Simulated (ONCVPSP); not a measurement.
**revPBE ONCV dataset for neptunium (Np), scalar-relativistic all-electron reference.**

ONCVPSP 4.0.1 input, shortened (lines: element, Z, core and valence counts, functional; n l f; lmax; l rc ep ncon nbas qcut; lloc lpopt rc5 dvloc0; l nproj debl; icmod fcfact rcfact), revPBE, scalar-relativistic:

```
  Np 93.00   13    5  -102130      upf
    1    0    2.00
    2    0    2.00
    2    1    6.00
    3    0    2.00
    3    1    6.00
    3    2   10.00
    4    0    2.00
    4    1    6.00
    4    2   10.00
    4    3   14.00
    5    0    2.00
    5    1    6.00
    5    2   10.00
    5    3    4.00
    6    0    2.00
    6    1    6.00
    6    2    1.50
    7    0    1.50
    3
    0    1.80    0.00    4    7    5.90
    1    2.50    0.00    5    8    6.20
    2    4.00    0.00    4    9    4.00
    3    1.40    0.00    4    8   10.40
    4    5    1.20    3.00
    0    2    1.80
    1    2    0.80
    2    1    1.70
    3    1    1.20
    3    2.75    1.10
```

All-electron outer shells of the reference configuration (revPBE, scalar-relativistic, ld1.x):

```csv
shell,level (eV),outermost node (bohr),outermost maximum (bohr)
5d,-104.21,0.42,0.78
6s,-49.47,0.76,1.32
6p,-23.56,0.87,1.58
7s,-4.07,1.71,3.46
5f,-3.82,0.43,1.02
6d,-1.98,1.05,2.38
```

(1) Does the generator finish with these settings?

Results:

(1) No. ONCVPSP 4.0.1 stopped with "ERROR pspot: first pseudo wave function has node, program will stop": the optimised pseudo-wave of the first projector has a node, so the radial equation cannot be inverted for a potential. It happened in the s channel.

Timing: the ONCVPSP run behind this lasted 0.22 s of wall time on one thread (processor not recorded).
